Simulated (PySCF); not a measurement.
Compound: C₅H₄O₃.
SMILES: `C(O)(c1occc1)=O`

All values: CAM-B3LYP/def2-SVPD (PySCF, non-relativistic), on one gas-phase PBE0-D3(BJ)/def2-SVP geometry that isn't relaxed in the solvent. The solvent is an IEF-PCM continuum (cavity from Bondi-type radii × 1.2), and excitations are vertical TDDFT with non-equilibrium linear response and a frozen core. Only the electrostatic response of the medium enters.

Gas-phase singlets (H = HOMO, L = LUMO):

| state | E (eV) | λ (nm) | f | leading configurations |
| --- | --- | --- | --- | --- |
| S1 | 5.363 | 231 | 0.329 | H→L 88% |
| S2 | 5.381 | 230 | 0.034 | H-1→L 76%, H→L 9% |
| S3 | 6.444 | 192 | 0.020 | H-2→L 75%, H→L+3 15% |
| S4 | 6.913 | 179 | 0.003 | H→L+1 66%, H→L+2 28% |
| S5 | 7.396 | 168 | 0.063 | H→L+3 60%, H-3→L 21% |

What are the lowest 5 singlets in chloroform (ε = 4.711)?

| state | E (eV) | λ (nm) | f | leading configurations | change by rank (eV) |
| --- | --- | --- | --- | --- | --- |
| S1 | 5.161 | 240 | 0.439 | H→L 98% | -0.202 |
| S2 | 5.519 | 225 | 0.000 | H-2→L 91% | +0.138 |
| S3 | 6.379 | 194 | 0.038 | H-1→L 87%, H→L+3 9% | -0.065 |
| S4 | 6.895 | 180 | 0.002 | H→L+1 74%, H→L+2 19% | -0.018 |
| S5 | 7.327 | 169 | 0.134 | H→L+3 82%, H-1→L 9% | -0.069 |

Give the list for dichloromethane (ε = 8.93), n² = 2.03.

| state | E (eV) | λ (nm) | f | leading configurations | change by rank (eV) |
| --- | --- | --- | --- | --- | --- |
| S1 | 5.154 | 241 | 0.436 | H→L 98% | -0.209 |
| S2 | 5.544 | 224 | 0.000 | H-2→L 91% | +0.163 |
| S3 | 6.373 | 195 | 0.039 | H-1→L 88%, H→L+3 9% | -0.071 |
| S4 | 6.891 | 180 | 0.002 | H→L+1 75%, H→L+2 18% | -0.022 |
| S5 | 7.336 | 169 | 0.132 | H→L+3 82%, H-1→L 8% | -0.060 |

The ground-state energy changes by -0.308 eV from gas to dichloromethane. By how much does the total energy of gas-phase S1 change?

E(S1) = E(S0) + excitation energy, so it changes by -0.308 − 0.209 = -0.517 eV: it is lowered more than the ground state, which is what a red shift means. This is the vertical state, with the slow part of the continuum still set for S0.

How do the frontier levels move from gas to dichloromethane?

| orbital | gas (eV) | solvent (eV) | change (eV) |
| --- | --- | --- | --- |
| LUMO+2 | 1.57 | 1.85 | +0.28 |
| LUMO+1 | 1.07 | 1.18 | +0.11 |
| LUMO | -0.39 | -0.39 | 0.00 |
| HOMO | -8.53 | -8.46 | +0.07 |
| HOMO-1 | -9.99 | -9.92 | +0.07 |
| HOMO-2 | -10.00 | -10.18 | -0.18 |
| HOMO-3 | -11.08 | -11.19 | -0.11 |

The HOMO–LUMO gap goes from 8.14 to 8.07 eV. Rows go by rank; for HOMO-2 and HOMO-1 the atom shares or the degeneracy differ between the runs, so the row needn't follow one orbital.

Cost: about 40 s of CPU time on one thread; the machine was shared, so the figure is rough. This is the whole response run at CAM-B3LYP/def2-SVPD in dichloromethane, SCF included.

Conformer computed: `[O:1]=[C:2]([OH:3])[c:4]1[cH:5][cH:6][cH:7][o:8]1`: O1–C2–C4–C5 1°, H–O3–C2–O1 0°.
